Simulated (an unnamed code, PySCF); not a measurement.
Stretching the Si1–H2 bond in CH4OSi (SMILES CO[SiH]) (multiplicity 1 held, fragments rigid). Energies count from the point at 1.549 Å.
Geometry at that point (charge 0, multiplicity 1):
```xyz
7

Si    -0.40795    -0.67899     0.91807
H     -1.31024    -1.18844    -0.23386
O      0.45056     0.41925     0.04651
C      0.38284     0.78205    -1.32615
H      0.15320     1.84590    -1.40103
H      1.35331     0.59929    -1.78973
H     -0.38647     0.20274    -1.84347
```

Restricted levels (R-, RO-) in cc, def2 and unpolarised 6-31G sets keep to the state of the molecule at rest. Unrestricted levels (U-) break spin symmetry where that is lower. Active spaces are followed from a long bond inwards. Levels need not reach the same state.

Frozen-core correlation. Rows in 6-31G* carry no dispersion term and start afresh at each structure (6-31G* with six Cartesian d functions).

The values were computed with the unnamed code (Gaussian basis) for Hartree–Fock, density functionals and correlated methods; PySCF for 6-31G* rows. Values without a source in brackets are computed.

| level | energy at R = 4.958 Å (kcal/mol) |
|---|---|
| R-HF/6-31G* | 145.81 |
| U-HF/cc-pV(T+d)Z | 57.76 |
| U-B3LYP/cc-pV(T+d)Z | 76.84 |
| U-wB97X-V/cc-pV(T+d)Z | 78.28 |
| R-MP2/cc-pV(T+d)Z | (withheld) |
| R-SCS-MP2/cc-pV(T+d)Z | (withheld) |
| U-CCSD/cc-pV(T+d)Z | 77.19 |
| R-CCSD(T)/cc-pV(T+d)Z | 46.19 |
| FIC-MRCISD on CASSCF(2,2)/cc-pV(T+d)Z | 76.08 |

At this distance restricted CCSD(T) has turned over: its 46.19 kcal/mol, far below U-CCSD (77.19) and MRCISD (76.08), is a failure of the method on a closed-shell reference and not the bond's true energy.

**Question.** Some entries are withheld; supply them.

**Answer.** 
- R-MP2/cc-pV(T+d)Z, energy at R = 4.958 Å (kcal/mol): 112.02
- R-SCS-MP2/cc-pV(T+d)Z, energy at R = 4.958 Å (kcal/mol): 107.98

Doubts at one or more of the structures used: a restricted determinant that unrestricted orbitals would lower (R-HF/6-31G*, R-MP2/cc-pV(T+d)Z, R-SCS-MP2/cc-pV(T+d)Z, R-CCSD(T)/cc-pV(T+d)Z); a spin-contaminated determinant (U-HF/cc-pV(T+d)Z, U-B3LYP/cc-pV(T+d)Z, U-wB97X-V/cc-pV(T+d)Z, U-CCSD/cc-pV(T+d)Z); other coupled-cluster roots lie near (R-CCSD(T)/cc-pV(T+d)Z); T1 above 0.05 (R-CCSD(T)/cc-pV(T+d)Z).

The unnamed code is a program for electronic structure.
